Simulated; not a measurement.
A set of 12 reactions (ligand exchange), with CCSD(T)/CBS values in kJ/mol:

```json
{"reaction": "`N[SiH2][SnH3]` + `CCO` → `CCO[SiH2]N` + `[SnH4]`", "ΔE": "-88.5"}
{"reaction": "`C#CB[SiH2]C` + `B[SeH]` → `B[Se][SiH2]C` + `BC#C`", "ΔE": "-77.7"}
{"reaction": "`O[SiH2]O[SiH]1C=C1` + `C=C[SiH](O)O` → `C=C[SiH](O)O[SiH2]O` + `O[SiH]1C=C1`", "ΔE": "-5.9"}
{"reaction": "`[F][Hf]([F])([F])[Br]` + `CCNC` → `CC[N](C)[Hf]([F])([F])[F]` + HBr", "ΔE": "89.4"}
{"reaction": "`[NH2][In]([SH])[O][SiH3]` + `C[O][Al]([OH])[OH]` → `C[O][Al]([OH])[O][SiH3]` + `[NH2][In]([OH])[SH]`", "ΔE": "0.1"}
{"reaction": "`B[Te][SiH2]N` + CH₃NH₂ → `CN[SiH2]N` + `B[TeH]`", "ΔE": "-2.0"}
{"reaction": "`[Cl][GeH]` + CH₃OH → `C[O][GeH]` + HCl", "ΔE": "30.0"}
{"reaction": "`[SH][Ge][Br]` + CH₃SH → `C[S][Ge][SH]` + HBr", "ΔE": "26.1"}
{"reaction": "`CC[SiH2][SbH2]` + CH₃SH → `CC[SiH2]SC` + `[SbH3]`", "ΔE": "-22.8"}
{"reaction": "`[CH3][GaH][SiH3]` + `NC(O)(F)F` → `OC(F)(F)N[SiH3]` + `[CH3][GaH2]`", "ΔE": "-27.4"}
{"reaction": "`BBC[SiH3]` + `N[SiH](N)O` → `N[SiH](N)O[SiH3]` + `BBC`", "ΔE": "-91.9"}
{"reaction": "`O[SiH2][SiH2][GeH3]` + `OBF` → `O[SiH2]OBF` + `[SiH3][GeH3]`", "ΔE": "-107.9"}
```

Isolated molecules relaxed with PBE0-D4/def2-TZVP; ΔE leaves out vibrations. CBS: MP2 limit from def2 TZ/QZ plus the TZ coupled-cluster correction, frozen cores. This one scheme is used for every species. Functionals use def2-TZVPP. B3LYP here is the variant with VWN-RPA as its local correlation; programs differ in this. Elements past krypton have def2 core potentials. For Br, Ga, Ge, Hf, In, Sb, Se, Sn, Te outer-core shells are correlated without core-valence functions, which leaves a few kJ/mol of doubt a bond. Scalar relativity is left out up to krypton. Each species was taken in one conformer, which may not be the lowest.

Question: Give the mean, mean absolute and largest difference (level minus CCSD(T)/CBS, kJ/mol) for: PBE-D4, r2SCAN-D4, PBE0-D4, B3LYP-D4, ωB97X-V, ωB97M-V, r2SCAN, PBE0, MP2/def2-TZVPP, MP2/def2-QZVPP, SCS-MP2/def2-QZVPP, HF/CBS(def2), MP2/CBS(def2), CCSD/CBS(def2). (Estimate.)

Answer: the program gave:
| level | mean | mean absolute | largest |
| --- | --- | --- | --- |
| PBE-D4 | 7.2 | 8.3 | 25.1 |
| r2SCAN-D4 | 1.0 | 2.9 | 7.8 |
| PBE0-D4 | 5.8 | 6.5 | 17.3 |
| B3LYP-D4 | -0.8 | 3.2 | -5.8 |
| ωB97X-V | -0.7 | 3.4 | -6.1 |
| ωB97M-V | -1.5 | 3.9 | -7.4 |
| r2SCAN | 1.5 | 3.1 | 8.0 |
| PBE0 | 6.9 | 7.5 | 14.4 |
| MP2/def2-TZVPP | -3.6 | 4.0 | -8.0 |
| MP2/def2-QZVPP | -2.8 | 3.5 | -9.3 |
| SCS-MP2/def2-QZVPP | -3.9 | 4.4 | -10.6 |
| HF/CBS(def2) | -4.6 | 16.8 | 32.0 |
| MP2/CBS(def2) | -1.7 | 3.0 | -11.3 |
| CCSD/CBS(def2) | -0.2 | 2.2 | -3.9 |

The largest T1 diagnostic in the set is 0.016, for `C[O][GeH]` (customary mark 0.02).

CCSD(T)/CBS is a level of theory with its own doubt, and the functionals carry their triple-zeta basis error, so these figures describe this set and don't rank the functionals.

Wall-clock times of runs on species here (2 to 16 atoms): PBE-D4/def2-TZVPP single point (46 runs), 0.25 to 12 s each on 2 to 4 threads, plus one NVIDIA H100 GPU for 5 of the runs; wB97X-V/def2-TZVPP single point (46 runs), 0.6 to 33 s each on 2 to 4 threads, plus one NVIDIA H100 GPU for 5 of the runs; CCSD(T)/def2-QZVPP single point (11 runs), 0.95 s to 7.5 min each on 2 to 4 threads, plus one NVIDIA H100 GPU for 2 of the runs; PBE0-D4/def2-TZVP vibrational analysis (33 runs), 1.5 s to 3.5 min each on 2 to 4 threads, plus one NVIDIA H100 GPU for 2 of the runs. They ran on various AMD EPYC, Arm Neoverse and Intel Xeon processors (where recorded). Some hosts and some GPUs were shared with other jobs. The program was a development build.
